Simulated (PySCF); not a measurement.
Match each property card to its molecule.

Structures:
1. `C[Te](C)->B(F)(F)F`
2. `C1[C@@H]2CCC[C@H]1C[C@H]2C=C`
3. `[SiH3]N([SiH3])[SiH3]`
4. `C[CH2][Ge]([CH3])([GeH3])[GeH3]`

Card P (geometry PBE0-D3(BJ)/def2-SVP):
- Rotational constants A, B, C: 2.146, 1.024, 0.970 GHz
- Static isotropic polarisability (CAM-B3LYP/def2-SVPD): 82.9 au
- Lowest singlet excitation (TDDFT CAM-B3LYP/def2-SVPD): 4.55 eV (273 nm, f = 0.002)
- Lowest triplet excitation (Tamm–Dancoff) (TDA CAM-B3LYP/def2-SVPD): 4.10 eV
- Dipole moment (CAM-B3LYP/def2-SVPD): 3.99 D
- Isotropic shieldings of nuclei other than C and H, by class (GIAO B3LYP/pcSseg-1 (def2-TZVP on Te)): 92 (1 B), 295 (3 F) ppm
- 13C chemical shifts (computed TMS as zero) by class (GIAO B3LYP/pcSseg-1 (def2-TZVP on Te)): 8.2 (2 C) ppm

Card Q (geometry PBE0-D3(BJ)/def2-SVP):
- Rotational constants A, B, C: 2.030, 1.194, 1.145 GHz
- Static isotropic polarisability (PBE0/def2-SVPD): 110.6 au
- Strongest line among the 10 lowest singlet transitions (TDDFT PBE0/def2-SVPD): S2 at 7.06 eV (176 nm, f = 0.216)
- 13C chemical shifts (computed TMS as zero) by class (GIAO B97-2/pcSseg-1): 144.4 (1 C), 117.0 (1 C), 47.0 (1 C), 41.7 (1 C), 41.5 (1 C), 37.0 (1 C), 35.1 (1 C), 30.8 (1 C), 30.3 (1 C), 21.0 (1 C) ppm
- HOMO energy (PBE0/def2-SVPD): -7.21 eV
- Dipole moment (PBE0/def2-SVPD): 0.44 D
- Lowest triplet excitation (Tamm–Dancoff) (TDA PBE0/def2-SVPD): 4.33 eV

Card R (geometry PBE0-D3(BJ)/def2-SVP):
- Rotational constants A, B, C: 1.106, 0.626, 0.567 GHz
- Static isotropic polarisability (PBE0/def2-SVPD): 140.2 au
- HOMO energy (PBE0/def2-SVPD): -7.35 eV
- Lowest triplet excitation (Tamm–Dancoff) (TDA PBE0/def2-SVPD): 5.62 eV
- Isotropic shieldings of nuclei other than C and H, by class (GIAO B3LYP/pcSseg-1): 1384 (1 Ge), 1621 (2 Ge) ppm

Card S (geometry PBE0-D3(BJ)/def2-SVP):
* Rotational constants A, B, C: 3.058, 3.039, 1.610 GHz
* Static isotropic polarisability (PBE0/def2-SVPD): 88.8 au
* Lowest singlet excitation (TDDFT PBE0/def2-SVPD): 5.83 eV (213 nm, f = 0.001)
* Vertical ionisation energy (ΔSCF PBE0/def2-SVPD): 9.32 eV
* Dipole moment (PBE0/def2-SVPD): 0.01 D
* Isotropic shieldings of nuclei other than C and H, by class (GIAO HF/pcSseg-2): 291 (1 N), 431 (3 Si) ppm

Each SMILES stands for a single optimised conformer of the isolated species (atoms past krypton carry core potentials, spin–orbit coupling is left out). Electronic properties by PySCF. NMR classes are plain means over equivalent atoms (diastereotopic ones count apart unless rotation or inversion swaps them), as if these changed places fast.

Task: Which card belongs to which structure?

Result: P = 1, Q = 2, R = 4, S = 3. What ties each card to its structure:
- 1 (card P), C2H6BF3Te, monoisotopic mass 228.0 u, 7 heavy atoms: 2 C in 1 class; an asymmetric top with C = 0.970 GHz; polarisability 82.9 au for 102 electrons; dipole 3.99 D. NMR values of atoms bound to Te lack the spin–orbit term that these neighbours bring.
- 2 (card Q), C10H16, monoisotopic mass 136.1 u, 10 heavy atoms: 10 C in 10 classes; the least shielded carbon (144.4 ppm) is an alkene CH carbon; an asymmetric top with C = 1.145 GHz; polarisability 110.6 au for 76 electrons; dipole 0.44 D.
- 3 (card S), H9NSi3, monoisotopic mass 107.0 u, 4 heavy atoms: a nearly oblate symmetric top with C = 1.610 GHz, the highest such constant on the cards; polarisability 88.8 au for 58 electrons; a dipole under 0.05 D.
- 4 (card R), C3H14Ge3, monoisotopic mass 271.9 u, 6 heavy atoms: an asymmetric top with C = 0.567 GHz, the lowest such constant on the cards; polarisability 140.2 au for 128 electrons.

Wall-clock times: B3LYP/pcSseg-1 Te:def2-TZVP NMR shielding (13 atoms), 21 s; HF/pcSseg-2 NMR shielding (13 atoms), 29 s; B97-2/pcSseg-1 NMR shielding (26 atoms), 88 s; B3LYP/pcSseg-1 NMR shielding (20 atoms), 97 s; TDDFT CAM-B3LYP/def2-SVPD (13 atoms), 1.8 min; PBE0-D3(BJ)/def2-SVP geometry optimisation (4 runs, 13 to 26 atoms), 88 s to 12 min each; TDDFT PBE0/def2-SVPD (3 runs, 13 to 26 atoms), 39 s to 13 min each. They ran on one thread of Arm Neoverse V1 (where recorded). This isn't a like-for-like benchmark. Some hosts were shared, so the times are rough.
